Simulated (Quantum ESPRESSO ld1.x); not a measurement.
The polonium ion Po72+, 12 electrons, occupied as [Ne] 3s2.

Calculated with ld1.x of Quantum ESPRESSO 7.5: non-relativistic Kohn-Sham, LDA (Slater exchange, VWN5 correlation), spin-polarised, spherical densities, point nucleus; relativity is left out, which matters for an element this heavy.

Energy parts (eV):
total: -381505.86
kinetic: 381469.52
electron-nucleus: -786218.82
Hartree: 27064.06
exchange-correlation: -3820.63

Orbitals (lengths in bohr, moments of r in powers of bohr; <r^-3> diverges for s and p1/2; r(90%) holds 90 % of the orbital's charge):
| orbital | occ. | eigenvalue (eV) | r(90%) | <r^-3> | <r^2> | <r^4> |
|---|---|---|---|---|---|---|
| 1s | 2 | -89555.698 | 0.0320 | - | 0.0004334 | 4.726e-07 |
| 2s | 2 | -20239.228 | 0.114 | - | 0.006501 | 0.00006985 |
| 2p | 6 | -19828.486 | 0.101 | 21760 | 0.004767 | 0.00004309 |
| 3s | 2 | -8571.229 | 0.250 | - | 0.03408 | 0.001671 |

The highest occupied level is 3s at -8571.2 eV. Virial ratio -V/T = 2.00010. The density falls to 0.001 e/bohr^3 at r = 0.49 bohr. Summed over all electrons, <r^2> = 0.1106 bohr^2, which gives a Langevin (diamagnetic) susceptibility term of -0.0876 x 10^-6 cm^3/mol.

The calculation behind this took 0.59 s on one thread (processor not recorded).
